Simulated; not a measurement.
## Pulling the pair apart

The pair of Li⁺ (SMILES [Li+], atom 1) and C$_{2}$H$_{4}$O$_{2}$ (SMILES COC=O, atoms 2–9), both closed shells, in one local arrangement (a lower one may exist), relaxed at PBE0-D4/def2-TZVP:

```
9
angstrom
Li -0.6614 0.4353 -2.9692
C 1.0073 -0.2939 0.7963
O -0.3987 -0.0113 0.9646
C -1.1105 0.2440 -0.0721
O -0.6965 0.2717 -1.2262
H 1.5031 0.5676 0.3512
H 1.3809 -0.4777 1.7984
H 1.1313 -1.1761 0.1700
H -2.1556 0.4405 0.1871
```

C$_{2}$H$_{4}$O$_{2}$ is shifted rigidly along the line between the mean atom positions of the two fragments (negative: closer). Counterpoise interaction energies in kcal/mol. Program: an electronic-structure code. Basis: def2-TZVPPD. Cores are frozen in the correlated methods. The outer core shell of Li, Na, Mg and K is correlated. B3LYP uses VWN-RPA correlation.

| shift (Å) | HF | B3LYP-D4 | PBE0-D4 |
| --- | --- | --- | --- |
| -0.18 | -43.25 | -42.65 | -41.78 |
| -0.09 | -45.90 | -45.30 | -44.44 |
| 0.00 | -46.60 | -46.04 | -45.19 |
| 0.09 | -46.02 | -45.52 | -44.68 |
| 0.21 | -43.95 | -43.53 | -42.73 |
| 0.44 | -38.48 | -38.29 | -37.53 |
| 0.88 | -28.20 | -29.17 | -28.11 |
| 1.75 | -15.79 | -15.98 | -15.50 |

(1) What does CCSD(T) give at these shifts? (An estimate is asked for; the value comes from the calculation.)

No T1 diagnostic of these runs exceeds 0.016.

## Answers

(1) Computed: -38.29, -41.34, -42.42, -42.21, -40.59, -35.81, -26.32, -14.57 kcal/mol. For zero shift, CCSD(T) at an estimated basis limit (MP2 extrapolated from triple and quadruple zeta, plus CCSD(T) − MP2 in triple zeta) gives -43.48 kcal/mol. These are counterpoise interaction energies, counted from the two frozen fragments.

For scale, one of the runs: CCSD(T)/def2-TZVPPD, 244 basis functions, launched by `dft run in.yaml --threads 4 --pin off --events-out ev --progress --plain --max-ram 9574MiB`. Time: 33 s of wall clock on 4 CPU threads of an Intel Xeon 6975P-C; the host was shared. Peak host memory: 5.7 GiB.
